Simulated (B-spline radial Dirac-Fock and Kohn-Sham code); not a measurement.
Energy-loss ionisation edge P2 of Md

System: atomic mendelevium, [Rn] 5f13 7s2. Calculated with a radial finite-basis atomic code, using the first Born approximation with generalised oscillator strengths from a Dirac-Hartree-Slater potential (longitudinal and transverse terms; continuum final states only, so no white lines or fine structure). The edge is taken at 41.96 eV (orbital energy of the model).

Generalised oscillator strength df/dE of the whole subshell in 10⁻³ per eV, against momentum transfer:

```tsv
q (1/a₀)	50 eV above	100 eV above	150 eV above	300 eV above
0.0400	7.36	2.03	0.833	0.168
0.0527	7.38	2.03	0.834	0.168
0.0695	7.40	2.04	0.836	0.169
0.0916	7.43	2.05	0.839	0.169
0.121	7.50	2.07	0.845	0.169
0.159	7.61	2.10	0.855	0.170
0.210	7.80	2.15	0.872	0.172
0.277	8.13	2.24	0.903	0.175
0.365	8.69	2.39	0.956	0.180
0.481	9.65	2.66	1.05	0.190
0.634	11.2	3.14	1.22	0.207
0.836	13.7	3.96	1.54	0.239
1.10	17.0	5.40	2.12	0.303
1.45	19.5	7.80	3.20	0.438
1.91	16.6	11.1	5.10	0.751
2.52	8.75	12.4	7.51	1.53
3.33	3.22	8.12	7.55	3.48
4.39	0.434	2.44	3.73	6.17
5.78	0.0465	0.267	0.462	2.77
7.62	0.0134	0.0371	0.0734	0.170
10.0	0.00378	0.00843	0.0153	0.0265
13.2	0.000245	0.00101	0.00254	0.00597
17.5	8.06e-05	0.000146	0.000254	0.000566
23.0	2.81e-05	4.64e-05	6.93e-05	0.000133
30.3	5.68e-06	9.27e-06	1.33e-05	2.54e-05
40.0	1.08e-06	1.70e-06	2.32e-06	4.18e-06
```

As q goes to zero the values tend to the optical oscillator strength. At 300 eV above the edge the largest value on this grid is at q = 4.39 per a₀; a free electron at rest would take up the loss of 342 eV at q = 5.01 per a₀, where the Bethe ridge forms once the loss is well above the edge energy.
